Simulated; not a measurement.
Reaction R1 + R2 → P1, each structure at its B3LYP-D3(BJ)/def2-TZVP stationary point, reached from a drawn start (curvature not checked).
R1: HCl (SMILES Cl), charge 0, multiplicity 1.
R2: NH3 (SMILES N), charge 0, multiplicity 1.
P1, ClH4N (SMILES Cl.N) (charge 0, multiplicity 1):
```xyz
6

N      0.000     0.000    -0.622
H      0.948     0.000    -0.980
H     -0.474     0.821    -0.980
H     -0.474    -0.821    -0.980
H      0.000     0.000     1.111
Cl     0.000     0.000     2.453
```

P less R. No zero-point or thermal terms. One arrangement of each flexible species, with no search for the lowest. No counterpoise correction.

Correlated levels freeze the cores.

Codes used: the program with Gaussian orbitals. No computed number here is a measurement.

### Question
What reaction energy does CCSD(T)/aug-cc-pV(T+d)Z give?

### Answer
-8.1 kcal/mol

### Question
What reaction energy does wB97X-V/def2-TZVPPD give?

### Answer
-8.7 kcal/mol

### Question
What is the computed reaction energy (BLYP/def2-TZVPPD)?

### Answer
-8.4 kcal/mol
